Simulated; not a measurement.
Values are calculated unless marked as measured or tabulated.
Species: Ra IV. Configuration: [Xe] 4f14 5d8 6s2 6p5 7s2 (not the ground configuration). Level of theory: scalar-relativistic Kohn-Sham, BLYP, spin-polarised, spherical densities, finite nucleus; open shells are filled with parallel spins first (spin-orbit coupling, left out, can overturn this in heavy ions); Fermi nuclear charge, rms radius 5.7211 fm (a radial shooting solver on a logarithmic mesh with Libxc functionals).

Normalised radial functions P(r) = r R(r), r in bohr:

| r | 6p down | 7s up | 7s down |
|---|---|---|---|
| 0.0005715 | 0.0008 | 0.0191 | 0.0188 |
| 0.0007808 | 0.0013 | 0.0237 | 0.0234 |
| 0.001067 | 0.0021 | 0.0293 | 0.0289 |
| 0.001457 | 0.0035 | 0.0356 | 0.0351 |
| 0.001975 | 0.0056 | 0.0424 | 0.0419 |
| 0.002698 | 0.0093 | 0.0496 | 0.0489 |
| 0.003686 | 0.0151 | 0.0559 | 0.0552 |
| 0.005036 | 0.0244 | 0.0598 | 0.0590 |
| 0.00688 | 0.0387 | 0.0586 | 0.0578 |
| 0.009399 | 0.0598 | 0.0490 | 0.0484 |
| 0.01284 | 0.0885 | 0.0277 | 0.0273 |
| 0.0174 | 0.1219 | -0.0056 | -0.0056 |
| 0.02377 | 0.1537 | -0.0481 | -0.0474 |
| 0.03248 | 0.1645 | -0.0836 | -0.0825 |
| 0.04437 | 0.1264 | -0.0862 | -0.0850 |
| 0.06062 | 0.0184 | -0.0323 | -0.0318 |
| 0.08281 | -0.1348 | 0.0649 | 0.0641 |
| 0.1131 | -0.2284 | 0.1280 | 0.1263 |
| 0.1533 | -0.1319 | 0.0641 | 0.0632 |
| 0.2095 | 0.1482 | -0.1061 | -0.1047 |
| 0.2862 | 0.3242 | -0.1721 | -0.1698 |
| 0.3909 | 0.0945 | 0.0189 | 0.0186 |
| 0.5341 | -0.3592 | 0.2457 | 0.2424 |
| 0.7296 | -0.4419 | 0.1333 | 0.1316 |
| 0.9968 | 0.0881 | -0.2501 | -0.2461 |
| 1.351 | 0.7115 | -0.3694 | -0.3678 |
| 1.846 | 0.8661 | 0.0347 | 0.0244 |
| 2.521 | 0.5434 | 0.5579 | 0.5458 |
| 3.445 | 0.1880 | 0.6526 | 0.6544 |
| 4.706 | 0.0323 | 0.3558 | 0.3637 |
| 6.429 | 0.0022 | 0.0909 | 0.0947 |
| 8.783 | 0.0000 | 0.0092 | 0.0098 |

6p down: eigenvalue -47.898 eV, 4 radial nodes at r = 0.0631, 0.180, 0.417, 0.958 bohr, <r> = 1.86 bohr, 90 % of the charge inside 2.64 bohr. 7s up: eigenvalue -23.806 eV, 6 radial nodes at r = 0.0166, 0.0677, 0.174, 0.383, 0.818, 1.81 bohr, <r> = 3.28 bohr, 90 % of the charge inside 4.59 bohr. 7s down: eigenvalue -23.553 eV, 6 radial nodes at r = 0.0166, 0.0677, 0.174, 0.383, 0.818, 1.82 bohr, <r> = 3.31 bohr, 90 % of the charge inside 4.63 bohr.

The run behind this needed 0.41 s of wall time on one thread (processor not recorded).
